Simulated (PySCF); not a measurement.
Isomers of C6H13NSi, mass 127.082 u with the commonest isotopes. Theory: PBE0/pcSseg-1 in PySCF (dipole) on a GFN2-xTB geometry, gas phase. One conformer each, none proved a minimum here; rigid rotors.

Problem. Order these by rotational constant C, smallest first.
A. `[CH2:1]=[C:2]([SiH3:3])/[CH:4]=[N:5]\[CH2:6][CH2:7][CH3:8]` with C1–C2–C4–N5 65°, C4–N5–C6–C7 128°, N5–C6–C7–C8 -68°
B. `[CH2:1]=[C:2]([CH3:3])[C@H:4]1[CH2:5][NH:6][SiH2:7][CH2:8]1` with C1–C2–C4–C5 -32°, C2–C4–C5–N6 85°, C4–C5–N6–Si7 25°, C5–N6–Si7–C8 -5°, N6–Si7–C8–C4 -16°
C. `[CH2:1]=[C:2]1[CH2:3][CH2:4][C@H:5]([SiH2:6][NH2:7])[CH2:8]1` with C4–C5–Si6–N7 -168°, C5–Si6–N7–H -42° and 179°, C1–C2–C3–C4 -171°, C2–C3–C4–C5 -31°, C3–C4–C5–Si6 164°, C4–C5–C8–C2 -34°
D. `[CH2:1]=[CH:2][N:3]([CH3:4])[SiH2:5][CH:6]1[CH2:7][CH2:8]1` with C1–C2–N3–C4 -2°, C2–N3–Si5–C6 -86°, N3–Si5–C6–C7 35°
E. `[CH2:1]=[C:2]([CH3:3])[C@H:4]1[CH2:5][Si@H:6]([NH2:7])[CH2:8]1` with C1–C2–C4–C5 -58°, C5–Si6–N7–H -47° and 94°
F. `[CH:1]#[C:2][C@H:3]([CH3:4])[SiH2:5][NH:6][CH2:7][CH3:8]` with C2–C3–Si5–N6 -55°, C3–Si5–N6–C7 -179°, Si5–N6–C7–C8 -83°
G. `[CH2:1]=[C:2]([CH3:3])[C@@H:4]1[CH2:5][CH2:6][SiH2:7][NH:8]1` with C1–C2–C4–C5 93°, C2–C4–C5–C6 -160°, C4–C5–C6–Si7 37°, C5–C6–Si7–N8 -22°, C6–Si7–N8–C4 0°

Solution. F (757.6 MHz), C (797.5 MHz), A (833.5 MHz), E (878.8 MHz), G (948.8 MHz), D (1035 MHz), B (1170 MHz).

Problem. Order these by rotational constant B, smallest first.
A. `[CH2:1]=[C:2]([CH3:3])[C@H:4]1[CH2:5][NH:6][SiH2:7][CH2:8]1` with C1–C2–C4–C5 -32°, C2–C4–C5–N6 85°, C4–C5–N6–Si7 25°, C5–N6–Si7–C8 -5°, N6–Si7–C8–C4 -16°
B. `[CH2:1]=[C:2]([SiH3:3])/[CH:4]=[N:5]\[CH2:6][CH2:7][CH3:8]` with C1–C2–C4–N5 65°, C4–N5–C6–C7 128°, N5–C6–C7–C8 -68°
C. `[CH2:1]=[C:2]1[CH2:3][CH2:4][C@H:5]([SiH2:6][NH2:7])[CH2:8]1` with C4–C5–Si6–N7 -168°, C5–Si6–N7–H -42° and 179°, C1–C2–C3–C4 -171°, C2–C3–C4–C5 -31°, C3–C4–C5–Si6 164°, C4–C5–C8–C2 -34°
D. `[CH2:1]=[C:2]([CH3:3])[C@@H:4]1[CH2:5][CH2:6][SiH2:7][NH:8]1` with C1–C2–C4–C5 93°, C2–C4–C5–C6 -160°, C4–C5–C6–Si7 37°, C5–C6–Si7–N8 -22°, C6–Si7–N8–C4 0°
E. `[CH:1]#[C:2][C@H:3]([CH3:4])[SiH2:5][NH:6][CH2:7][CH3:8]` with C2–C3–Si5–N6 -55°, C3–Si5–N6–C7 -179°, Si5–N6–C7–C8 -83°
F. `[CH2:1]=[CH:2][N:3]([CH3:4])[SiH2:5][CH:6]1[CH2:7][CH2:8]1` with C1–C2–N3–C4 -2°, C2–N3–Si5–C6 -86°, N3–Si5–C6–C7 35°

Solution. E (918.4 MHz), C (966.5 MHz), B (996.3 MHz), D (1107 MHz), F (1133 MHz), A (1233 MHz).

Problem. Order these by radius of gyration √(Σ m r²/M), smallest first.
A. `[CH2:1]=[C:2]1[CH2:3][CH2:4][C@H:5]([SiH2:6][NH2:7])[CH2:8]1` with C4–C5–Si6–N7 -168°, C5–Si6–N7–H -42° and 179°, C1–C2–C3–C4 -171°, C2–C3–C4–C5 -31°, C3–C4–C5–Si6 164°, C4–C5–C8–C2 -34°
B. `[CH2:1]=[C:2]([CH3:3])[C@H:4]1[CH2:5][Si@H:6]([NH2:7])[CH2:8]1` with C1–C2–C4–C5 -58°, C5–Si6–N7–H -47° and 94°
C. `[CH2:1]=[C:2]([CH3:3])[C@H:4]1[CH2:5][NH:6][SiH2:7][CH2:8]1` with C1–C2–C4–C5 -32°, C2–C4–C5–N6 85°, C4–C5–N6–Si7 25°, C5–N6–Si7–C8 -5°, N6–Si7–C8–C4 -16°
D. `[CH2:1]=[CH:2][N:3]([CH3:4])[SiH2:5][CH:6]1[CH2:7][CH2:8]1` with C1–C2–N3–C4 -2°, C2–N3–Si5–C6 -86°, N3–Si5–C6–C7 35°
E. `[CH:1]#[C:2][C@H:3]([CH3:4])[SiH2:5][NH:6][CH2:7][CH3:8]` with C2–C3–Si5–N6 -55°, C3–Si5–N6–C7 -179°, Si5–N6–C7–C8 -83°

Solution. C (1.995 Å), D (2.112 Å), B (2.216 Å), A (2.259 Å), E (2.347 Å).

```csv
SMILES,point group,Ia (u·Å²),Ib (u·Å²),Ic (u·Å²),κ,μa (D),μb (D),μc (D)
C=C(C)[C@H]1CN[SiH2]C1,C1,169.98,409.82,431.94,-0.93,0.01,0.11,0.98
C=C1CC[C@H]([SiH2]N)C1,C1,140.86,522.89,633.74,-0.88,0.86,0.08,0.97
C=C([SiH3])/C=N\CCC,C1,207.13,507.23,606.33,-0.80,1.00,0.12,1.44
C=CN(C)[SiH2]C1CC1,C1,199.74,445.87,488.15,-0.87,1.12,0.21,0.63
C=C([SiH3])/C=N\C(C)C,C1,188.89,519.35,599.70,-0.86,0.99,0.57,1.33
C#C[C@H](C)[SiH2]NCC,C1,182.73,550.30,667.08,-0.84,0.58,0.18,0.01
C=C(C)[C@@H]1CC[SiH2]N1,C1,145.42,456.65,532.67,-0.87,0.48,0.55,0.54
C=C(C)[C@H]1C[Si@H](N)C1,C1,116.42,557.08,575.05,-0.98,0.91,1.28,0.74
```

Run times: 8 timed runs behind this (PBE0/pcSseg-1 NMR shielding; inputs of 21 atoms) took 19 to 93 s of wall time each (median 31 s), on one thread of various AMD EPYC, Arm Neoverse and Intel Xeon processors (where recorded). Some hosts were shared with other jobs, which can slow a run.
